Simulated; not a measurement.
Basis sets compared for Nb₃C₃ (the lowest doublet isomer of a short search). Charge 0, multiplicity 2. Geometry PBE0-D4/def2-SVP. The program on 4 threads of Arm Neoverse V2 on a shared host; times are rough, and most runs start from earlier orbitals.

```xyz
6

Nb   -1.145   -0.019    0.872
Nb    0.120    1.748   -0.225
Nb   -0.851   -0.154   -1.541
C     0.010   -1.492   -0.355
C     0.839   -0.584    0.226
C     1.027    0.501    1.024
```

In the def2 sets Nb takes a core potential; there is no spin–orbit coupling. The structure comes from a short search, and lower isomers may exist.

Binding counts from free atoms (Nb sextet, C triplet) in the same basis, without a counterpoise term.

```tsv
level	functions	energy (Eh)	HOMO (eV)	LUMO (eV)	binding per atom (eV)	wall time
PBE-D4/def2-SVP	135	-284.9126	-3.84	-3.14	5.39	4.1 s
PBE0-D4/def2-SVP	135	-284.7573	-4.55	-2.17	4.82	6 s
```

Q: Estimate the rows for PBE-D4/def2-TZVP (with forces), PBE0-D4/def2-TZVP.

A: 
```tsv
level	functions	energy (Eh)	HOMO (eV)	LUMO (eV)	binding per atom (eV)	wall time
PBE-D4/def2-TZVP (with forces)	213	-285.0861	-3.82	-3.11	5.35	8 s
PBE0-D4/def2-TZVP	213	-284.9329	-4.51	-2.12	4.80	13 s
```
